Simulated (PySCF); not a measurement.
²⁹Si chemical shifts

Theoretical values (PySCF): geometry from GFN2-xTB, NMR shieldings at PBE0/pcSseg-1/GIAO. One computed conformer, non-relativistic, one averaged value for each set of equivalent atoms, in vacuum.

Shieldings were converted by a linear fit to measured shifts: ²⁹Si: δ = 279.94 − 0.822σ (rms 8.9 ppm, 72 shifts, 25.8 ppm with the 6 outliers that the fit left out vs TMS, solution or neat liquid). A few per cent of atoms miss by over 2 rms, more outside the fitted compound classes.

Task: Give the ²⁹Si shifts of `C[Si@@H](P)C[SiH3]`, `C=C(C=O)[Si@@H]([SiH3])[SiH2][SiH3]`, `C[SiH](C)[Si@H]1C=C(Cl)[SiH2]O1`, `NC[C@@H]1C[Si@@H](CF)N1`.

Result: 
```csv
compound,environment,δ (ppm)
[CH3:1][Si@@H:2]([PH2:3])[CH2:4][SiH3:5],"Si2: silicon bonded to 2 C, P, H",-22.2
[CH3:1][Si@@H:2]([PH2:3])[CH2:4][SiH3:5],"Si5: silicon bonded to C, 3 H",-72.1
[CH2:1]=[C:2]([CH:3]=[O:4])[Si@@H:5]([SiH3:6])[SiH2:7][SiH3:8],"Si5: silicon bonded to C, 2 Si, H",-71.4
[CH2:1]=[C:2]([CH:3]=[O:4])[Si@@H:5]([SiH3:6])[SiH2:7][SiH3:8],"Si8: silicon bonded to Si, 3 H",-99.5
[CH2:1]=[C:2]([CH:3]=[O:4])[Si@@H:5]([SiH3:6])[SiH2:7][SiH3:8],"Si6: silicon bonded to Si, 3 H",-100.3
[CH2:1]=[C:2]([CH:3]=[O:4])[Si@@H:5]([SiH3:6])[SiH2:7][SiH3:8],"Si7: silicon bonded to 2 Si, 2 H",-102.8
[CH3:1][SiH:2]([CH3:3])[Si@H:4]1[CH:5]=[C:6]([Cl:7])[SiH2:8][O:9]1,"Si4: silicon bonded to C, O, Si, H, in a 5-membered ring",1.5
[CH3:1][SiH:2]([CH3:3])[Si@H:4]1[CH:5]=[C:6]([Cl:7])[SiH2:8][O:9]1,"Si8: silicon bonded to C, O, 2 H, in a 5-membered ring",-22.8
[CH3:1][SiH:2]([CH3:3])[Si@H:4]1[CH:5]=[C:6]([Cl:7])[SiH2:8][O:9]1,"Si2: silicon bonded to 2 C, Si, H",-45.0
NC[C@@H]1C[Si@@H](CF)N1,"silicon bonded to 2 C, N, H, in a 4-membered ring",2.3
```

Timing: 4 timed runs behind this (PBE0/pcSseg-1 NMR shielding; inputs of 16 to 20 atoms) took 30 s to 3.6 min of wall time each, on one thread of Intel Xeon at 2.5 GHz or Intel Xeon at 2.7 GHz (where recorded). Some hosts were shared with other jobs.
